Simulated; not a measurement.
`CB(O)[SiH3]` + H₂ → `OB[SiH3]` + CH₄ at 400 K and 1 bar (hydrogenolysis of a B–C bond).

Computed with an electronic-structure code on PBE0-D4/def2-TZVP structures; ΔE is electronic, products minus reactants. CBS: MP2 limit from def2 TZ/QZ plus the TZ coupled-cluster correction, frozen cores. This one scheme is used for every species. Each species was taken in one conformer, which may not be the lowest.

```csv
species,CCSD(T)/CBS energy (Eh),H − E (kJ/mol),S (J/(mol·K))
`CB(O)[SiH3]`,-431.35573,242.7,372.5
H₂,-1.17544,38.0,139.0
`OB[SiH3]`,-392.07510,161.1,321.7
CH₄,-40.46206,131.3,197.2
```

H − E and S are ideal-gas, rigid-rotor, harmonic terms from PBE0-D4/def2-TZVP, for one conformer and one mirror image of each species. For small species the MP2-based limit differs from directly extrapolated CCSD(T) by up to some mEh (0.8 for H₂); such offsets cancel only in part. 1 Eh = 2625.50 kJ/mol, R = 8.31446 J/(mol·K).

Q: By hand: ΔE, ΔH, ΔS and ΔG.

A: ΔE = (-392.07510) + (-40.46206) − (-431.35573) − (-1.17544) = -0.00599 Eh = -15.7 kJ/mol. Δ(H − E) = 161.1 + 131.3 − 242.7 − 38.0 = 11.7, so ΔH = -4.0 kJ/mol. ΔS = 321.7 + 197.2 − 372.5 − 139.0 = 7.4 J/(mol·K). ΔG = -4.0 − 400 × (7.4)/1000 = -7.0 kJ/mol.

Q: By hand: the equilibrium constant, and the temperature at which ΔG would vanish if ΔH and ΔS stayed fixed.

A: log₁₀ K = −ΔG/(RT ln 10) = 0.9. ΔH and −TΔS have one sign here, so there is no such temperature.

TΔS isn't small against ΔH here. A doubt of 5 kJ/mol in ΔE shifts log₁₀ K by 0.7 here. Other conformers and mirror images would add mixing entropy, several J/(mol·K) or more a flexible species. Modes under 60 cm⁻¹, often nearly free rotors, make the harmonic entropy too high. These are equilibria of isolated gas molecules and say nothing of rates. Largest T1 diagnostic: 0.014 (customary marks: 0.02 for closed shells, 0.045 for open ones).

ΔS is within the doubt of such terms, so its sign, and with it that verdict, could turn.

Wall-clock times of runs on species here (2 to 11 atoms): PBE0-D4/def2-TZVP relaxation (4 runs), 0.15 to 63 s each; PBE0-D4/def2-TZVP vibrational analysis (4 runs), 0.15 s to 3.1 min each. They ran on 2 threads of Arm Neoverse V1 or Intel Xeon Platinum 8259CL (where recorded). Some hosts were shared with other jobs. The program was a development build.
